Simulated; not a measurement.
Program: an electronic-structure code.

CH8SSi2, SMILES `[SiH3][SiH2]CS` at its PBE0-D4/def2-TZVP geometry, where that method's forces vanish. The species carries charge 0 and has multiplicity 1.

| atom | x (Å) | y (Å) | z (Å) |
| --- | --- | --- | --- |
| Si1 | -1.705 | 0.905 | -0.966 |
| Si2 | -0.306 | -0.098 | 0.625 |
| C3 | 1.463 | -0.240 | -0.005 |
| S4 | 2.548 | -1.069 | 1.187 |
| H5 | -3.099 | 1.006 | -0.455 |
| H6 | -1.219 | 2.274 | -1.292 |
| H7 | -1.718 | 0.105 | -2.222 |
| H8 | -0.314 | 0.691 | 1.885 |
| H9 | -0.806 | -1.469 | 0.928 |
| H10 | 1.512 | -0.733 | -0.978 |
| H11 | 1.881 | 0.762 | -0.129 |
| H12 | 1.762 | -2.133 | 1.421 |

**Question.** For each bond, give half the difference of the two atoms' forces along it (eV/Å; positive pushes the atoms apart) under PBE-D4, r2SCAN-D4, B3LYP-D4, ωB97M-V in def2-TZVPP. (Estimate.)

**Answer.** The calculation gave: 
| bond | length (Å) | PBE-D4 | r2SCAN-D4 | B3LYP-D4 | ωB97M-V |
| --- | --- | --- | --- | --- | --- |
| Si1–Si2 | 2.344 | -0.10 | 0.00 | 0.08 | 0.06 |
| Si1–H5 | 1.488 | 0.09 | -0.02 | -0.07 | -0.10 |
| Si1–H6 | 1.489 | 0.09 | -0.02 | -0.07 | -0.10 |
| Si1–H7 | 1.489 | 0.09 | -0.02 | -0.07 | -0.10 |
| Si2–C3 | 1.883 | 0.01 | 0.00 | 0.07 | 0.03 |
| Si2–H8 | 1.487 | 0.08 | -0.02 | -0.09 | -0.11 |
| Si2–H9 | 1.491 | 0.09 | -0.02 | -0.09 | -0.11 |
| C3–S4 | 1.813 | 0.18 | 0.19 | 0.31 | 0.14 |
| C3–H10 | 1.092 | 0.10 | -0.03 | -0.10 | -0.08 |
| C3–H11 | 1.093 | 0.12 | -0.04 | -0.11 | -0.07 |
| S4–H12 | 1.343 | 0.26 | 0.00 | -0.02 | -0.10 |

B3LYP here is the variant with VWN-RPA as its local correlation; programs differ in this.

Wall times of runs on this molecule (12 atoms): PBE-D4/def2-TZVPP single point, 1.5 s; PBE0-D4/def2-TZVPP single point, 2 s; r2SCAN-D4/def2-TZVPP single point, 2.5 s; B3LYP-D4/def2-TZVPP single point, 3.3 s; wB97M-V/def2-TZVPP single point, 6.5 s; PBE0-D4/def2-TZVP relaxation, 14 s. They ran on 4 threads of Intel Xeon Platinum 8581C. The hosts were shared, so the times are rough. The program was a development build.
